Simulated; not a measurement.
Problem. Coulomb parameter of the 5d shell of the iridium ion Ir2+ in the model configuration [Xe] 4f14 5d6 6s1, as a second difference U = [E(n + 0.5) + E(n - 0.5) - 2 E(n)] / (0.5)^2 with all orbitals relaxed. "Bare": the charge of the atom changes with n. "Screened": the 6s shell takes up the change at fixed total charge, which measures U(5d,5d) + U(6s,6s) - 2 U(5d,6s). Method: Dirac Kohn-Sham, PBE, spin-unpolarised, spherical densities, finite nucleus; open shells are shared between the two j in proportion to 2j + 1; Fermi nuclear charge, rms radius 5.4032 fm; computed with a radial shooting solver on a logarithmic mesh with Libxc functionals. Estimate both.

Solution. U(bare) = 12.163 eV, U(screened by 6s) = 1.181 eV.

Cost: 5 timed runs behind this needed 0.22 s of wall time each, on one thread (processor not recorded).
